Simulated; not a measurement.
Reactions of Cl$_{3}$H$_{3}$SiSn (`Cl[Si](Cl)(Cl)[SnH3]`).

Gas-phase electronic energies from the program, PBE0-D4/def2-TZVP geometries. CCSD(T)/CBS is the MP2 limit (def2-TZVPP, def2-QZVPP) plus CCSD(T) − MP2 in def2-TZVPP, frozen cores. This one scheme is used for every species, atoms too. No spin–orbit coupling; open shells (•) take unrestricted orbitals. Spin–orbit coupling would lower the free atoms: a little for Cl, Si; strongly for Sn. def2 core potentials past Kr. Bonds to Br, I, Sn are less sure, by a few kJ/mol each and by 10 to 20 or more in all where they break to atoms, as the def2 sets lack core-valence functions. Scalar relativity is left out up to krypton. One conformer a species, not always the lowest.

```csv
reaction,CCSD(T)/CBS(def2) (eV)
`Cl[Si](Cl)(Cl)[SnH3]` → 3 Cl• + 3 H• + Si• + Sn•,22.96
`Cl[Si](Cl)(Cl)[SnH3]` + `O=CO` → `O=C[O][SnH3]` + trichlorosilane,?
`Cl[Si](Cl)(Cl)[SnH3]` → `[Cl][SnH3]` + `Cl[Si]Cl`,1.85
`Cl[Si](Cl)(Cl)[SnH3]` + HBr → `Cl[Si](Cl)(Cl)Br` + `[SnH4]`,-0.57
`Cl[Si](Cl)(Cl)[SnH3]` + silanol → `[SiH3][O][SnH3]` + trichlorosilane,?
`Cl[Si](Cl)(Cl)[SnH3]` + HI → `Cl[Si](Cl)(Cl)I` + `[SnH4]`,-0.48
```

Question: Fill in the missing values. (An estimate is asked.)

Answer: the program gave: `Cl[Si](Cl)(Cl)[SnH3]` + `O=CO` → `O=C[O][SnH3]` + trichlorosilane: -0.23 eV; `Cl[Si](Cl)(Cl)[SnH3]` + silanol → `[SiH3][O][SnH3]` + trichlorosilane: -0.11 eV.

Largest T1 diagnostic: 0.017, for `O=C[O][SnH3]`.

Wall-clock times of runs on species here (2 to 9 atoms): PBE0-D4/def2-TZVPP single point (13 runs), 0.35 to 12 s each; PBE0-D4/def2-TZVP relaxation (13 runs), 2 to 60 s each; CCSD(T)/def2-TZVPP single point (13 runs), 0.8 s to 5.8 min each; PBE0-D4/def2-TZVP vibrational analysis (13 runs), 3.5 s to 6.9 min each. They ran on 2 to 4 threads of various AMD EPYC, Arm Neoverse and Intel Xeon processors (where recorded). Some hosts were shared, and the program was a development build.
